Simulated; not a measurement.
A set of 12 reactions (group exchange), with CCSD(T)/CBS values in kJ/mol:

```json
{"reaction": "`C[NH][GaH][CH2]F` + `CCS` → `CC(C)S` + `[NH2][GaH][CH2]F`", "ΔE": "-47.0"}
{"reaction": "`OC[Te][GeH3]` + `[SiH3][SiH2][SiH3]` → `[SiH3][SiH2][SiH2][GeH3]` + `OC[TeH]`", "ΔE": "39.6"}
{"reaction": "`O=CCOCF` + `F[CH2][SnH3]` → `FC[CH](F)[SnH3]` + `O=CCO`", "ΔE": "-32.5"}
{"reaction": "`C[NH][GaH][CH2]F` + `COCF` → `F[CH2][GaH][F]` + `CNCOC`", "ΔE": "-55.6"}
{"reaction": "`C[Se]CC=S` + GeH₄ → `C[Se][GeH3]` + `CC=S`", "ΔE": "-82.2"}
{"reaction": "`N[Si](O)(Cl)[SbH2]` + `CCOCN` → `NC[O][SbH2]` + `CC[Si](N)(O)Cl`", "ΔE": "-43.3"}
{"reaction": "`C=CC#C[SeH]` + `BF` → `FB[SeH]` + `C#CC=C`", "ΔE": "-115.1"}
{"reaction": "`C#CSB[SiH2]C` + `OC[NH][AlH2]` → `C[SiH2]B[NH][AlH2]` + `C#CSCO`", "ΔE": "-58.2"}
{"reaction": "`O[Si]([SiH3])([SiH3])S` + `O=COCF` → `O=COC(F)[SiH3]` + `O[SiH]([SiH3])S`", "ΔE": "34.2"}
{"reaction": "`C#CCOC(=O)C=C` + `FBF` → `C#CB(F)F` + `C=CC(=O)OC`", "ΔE": "-66.1"}
{"reaction": "`B[TeH]` + `CBN` → `CB(N)[TeH]` + BH₃", "ΔE": "34.6"}
{"reaction": "`N#CC(C#N)=C(C#N)C#N` + `c1cscn1` → `N#Cc1cscn1` + `N#CC=C(C#N)C#N`", "ΔE": "-41.2"}
```

Isolated molecules relaxed with PBE0-D4/def2-TZVP; ΔE leaves out vibrations. CCSD(T)/CBS adds triple-zeta CCSD(T) − MP2 to the extrapolated MP2 energy (def2 sets, frozen cores). This one scheme is used for every species. DFT in def2-TZVPP. B3LYP here is the variant with VWN-RPA as its local correlation; programs differ in this. Elements past krypton have def2 core potentials. For Ga, Ge, Sb, Se, Sn, Te outer-core shells are correlated without core-valence functions, which leaves a few kJ/mol of doubt a bond. Scalar relativity is left out up to krypton. One conformer a species, not always the lowest.

Problem. Give the mean, mean absolute and largest difference (level minus CCSD(T)/CBS, kJ/mol) for: r2SCAN-D4, PBE0-D4, B3LYP-D4, ωB97X-V, ωB97M-V, B2PLYP, PBE, HF/def2-TZVPP, MP2/def2-TZVPP, CCSD/def2-TZVPP, CCSD(T)/def2-TZVPP, HF/def2-QZVPP, MP2/def2-QZVPP, MP2/CBS(def2). (Best estimate.)

Solution. The program gave:
| level | mean | mean absolute | largest |
| --- | --- | --- | --- |
| r2SCAN-D4 | 2.1 | 3.7 | 11.5 |
| PBE0-D4 | 3.5 | 5.1 | 12.7 |
| B3LYP-D4 | 0.9 | 4.2 | -16.6 |
| ωB97X-V | 0.0 | 3.1 | 6.1 |
| ωB97M-V | -1.1 | 2.3 | -5.2 |
| B2PLYP | 0.8 | 4.3 | -10.2 |
| PBE | 5.1 | 6.2 | 17.1 |
| HF/def2-TZVPP | -6.8 | 15.3 | -67.5 |
| MP2/def2-TZVPP | 3.3 | 5.3 | 22.8 |
| CCSD/def2-TZVPP | -0.5 | 3.4 | -11.7 |
| CCSD(T)/def2-TZVPP | 1.5 | 2.2 | 4.8 |
| HF/def2-QZVPP | -7.0 | 15.2 | -67.1 |
| MP2/def2-QZVPP | 2.3 | 5.7 | 22.1 |
| MP2/CBS(def2) | 1.8 | 5.7 | 21.4 |

The largest T1 diagnostic in the set is 0.016, for `CC=S` (customary mark 0.02).

CCSD(T)/CBS is a level of theory with its own doubt, and the functionals carry their triple-zeta basis error, so these figures describe this set and don't rank the functionals.

Wall times of runs on species here (4 to 14 atoms): PBE0-D4/def2-TZVPP single point (47 runs), 0.3 to 9.5 s each on 2 to 8 threads, plus one NVIDIA H100 GPU for 2 of the runs; wB97X-V/def2-TZVPP single point (47 runs), 0.95 to 22 s each on 2 to 8 threads, plus one NVIDIA H100 GPU for 2 of the runs; PBE0-D4/def2-TZVP relaxation (47 runs), 1.9 to 74 s each on 2 to 8 threads, plus one NVIDIA H100 GPU for 4 of the runs; PBE0-D4/def2-TZVP vibrational analysis (34 runs), 2.1 s to 5.5 min each on 2 to 8 threads, plus one NVIDIA H100 GPU for 2 of the runs. They ran on various AMD EPYC, Arm Neoverse and Intel Xeon processors (where recorded). Some hosts and some GPUs were shared with other jobs. The program was a development build.
